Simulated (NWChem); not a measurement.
```
             SMILES            formula  geometry optimised at
-  ----------------  -----------------  ---------------------
A      [SH][Be][Br]             BeHSBr          PBE0/def2-SVP
B      [SH][Sr][Br]             SrHSBr          PBE0/def2-SVP
C      [SH][Cd][Br]             CdHSBr          PBE0/def2-SVP
D  [Pb]([Cl])[SiH3]  PbSiH3Cl, singlet          PBE0/def2-SVP
```

Rank by static isotropic polarisability, lowest first, as NWChem gives it at PBE0/def2-SVPD; def2 core potentials past Kr. Flexible species stand in one conformer each, which need not be the lowest.

A (58.3 bohr³), C (77.0 bohr³), B (83.9 bohr³), D (97.1 bohr³)
